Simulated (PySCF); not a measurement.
# Si2GeH7ClO

The system: Si2GeH7ClO, a small molecule; neutral, singlet. The structure, one conformer, was relaxed in the gas phase by PBE0-D3(BJ)/def2-SVP. No frequency run checks that it is a minimum.

SMILES: [OH][Ge]([SiH3])([SiH3])[Cl]

```xyz
12

Ge    0.579    0.050    0.129
Si   -0.311   -0.830   -1.908
Si   -0.885    0.502    1.965
O     1.491    1.557   -0.139
Cl    2.021   -1.478    0.758
H    -1.286    0.132   -2.505
H     0.811   -1.066   -2.866
H    -1.002   -2.119   -1.609
H    -2.299    0.333    1.512
H    -0.667    1.902    2.430
H    -0.593   -0.471    3.057
H     2.181    1.461   -0.806
```
(Å; atoms numbered from 1)

Shieldings: GIAO PBE0/pcSseg-1. Shifts are against computed references at the same level: H TMS (σ 31.27 ppm), Si TMS (σ 352.0 ppm). Core levels by delta-SCF with SCAN, pcX-2 on the ionised atom and pcseg-1 elsewhere, spin-free X2C (2p3/2 is the spin-free 2p value less a third of a first-order spin-orbit splitting); from the vacuum level, for chosen atoms.

**Question.** Give the shieldings and core levels atom by atom.

**Answer.** 
```tsv
atoms	bonded to	σ (ppm)	δ (ppm)	core level (eV)
Ge1	1 Cl + 1 O + 2 Si	1211.6	-	-
Si2	1 Ge + 3 H	444.1	-92.1	2p3/2 106.80
Si3	1 Ge + 3 H	436.6	-84.6	2p3/2 106.86
O4	1 Ge + 1 H	265.1	-	1s 537.98
Cl5	1 Ge	857.2	-	2p3/2 205.05
H6 H7 H8	1 Si	27.52	3.75	-
H9 H10 H11	1 Si	27.35	3.92	-
H12	1 O	30.07	1.19	-
```

Values are those of this one static structure, with the three H of a rotating XH3 group averaged; atoms that internal rotation interchanges would show their mean in an NMR spectrum.

**Question.** By CAM-B3LYP/def2-SVPD (TDDFT singlets, Tamm-Dancoff triplets, ionisation by delta-SCF), where does absorption start, and what does vertical ionisation take?

**Answer.** The lowest singlet lies at 5.76 eV (f 0.017), the strongest of the first 6 at 6.74 eV (f 0.582), the lowest triplet at 5.22 eV; vertical ionisation takes 9.63 eV.

Shieldings and excitations lack spin-orbit coupling, which matters at and next to atoms heavier than Zn.

Timing: 3 timed runs behind this (inputs of 12 atoms) took 22 to 65 s of wall time each, on one thread of Arm Neoverse V1. For example: PBE0/pcSseg-1 NMR shielding, 22 s; TDDFT CAM-B3LYP/def2-SVPD, 65 s. The times give a sense of scale, and aren't a controlled comparison. The hosts were shared with other jobs, which can slow a run.
